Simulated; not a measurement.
`C[N](C)[Zn][NH2]` → `[NH2][ZnH]` + `C=NC` at 700 K and 1 bar (β-hydride elimination).

Calculated with an electronic-structure code (gas phase, PBE0-D4/def2-TZVP geometries, no zero-point term in ΔE). CCSD(T)/CBS adds triple-zeta CCSD(T) − MP2 to the extrapolated MP2 energy (def2 sets, frozen cores). Scalar relativity is left out up to krypton. One conformer a species, not always the lowest.

```
           species  CCSD(T)/CBS energy (Eh)  H − E (kJ/mol)  S (J/(mol·K))
`C[N](C)[Zn][NH2]`              -1968.70351           367.1          504.0
      `[NH2][ZnH]`              -1834.88092           121.1          319.1
            `C=NC`               -133.77870           225.1          327.9
```

H − E and S are ideal-gas, rigid-rotor, harmonic terms from PBE0-D4/def2-TZVP, for one conformer and one mirror image of each species. 1 Eh = 2625.50 kJ/mol, R = 8.31446 J/(mol·K).

Question: By hand: ΔE, ΔH, ΔS and ΔG.

Answer: ΔE = (-1834.88092) + (-133.77870) − (-1968.70351) = 0.04389 Eh = 115.2 kJ/mol. Δ(H − E) = 121.1 + 225.1 − 367.1 = -20.9, so ΔH = 94.3 kJ/mol. ΔS = 319.1 + 327.9 − 504.0 = 143.0 J/(mol·K). ΔG = 94.3 − 700 × (143.0)/1000 = -5.8 kJ/mol.

Question: By hand: the equilibrium constant, and the temperature at which ΔG would vanish if ΔH and ΔS stayed fixed.

Answer: log₁₀ K = −ΔG/(RT ln 10) = 0.4. ΔG = 0 at ΔH/ΔS = 659 K.

The number of gas molecules changes by +1, which sets the sign of ΔS. The sign of ΔG lies within the doubt. A doubt of 5 kJ/mol in ΔE shifts log₁₀ K by 0.4 here. Other conformers and mirror images would add mixing entropy, several J/(mol·K) or more a flexible species. These are equilibria of isolated gas molecules and say nothing of rates. Largest T1 diagnostic: 0.016 (customary marks: 0.02 for closed shells, 0.045 for open ones).

Wall-clock times of runs on species here (5 to 13 atoms): PBE0-D4/def2-TZVP relaxation (3 runs), 9 to 69 s each; PBE0-D4/def2-TZVP vibrational analysis (3 runs), 24 s to 5.4 min each. They ran on 2 to 4 threads of Arm Neoverse V1 (where recorded). Some hosts were shared with other jobs. The program was a development build.
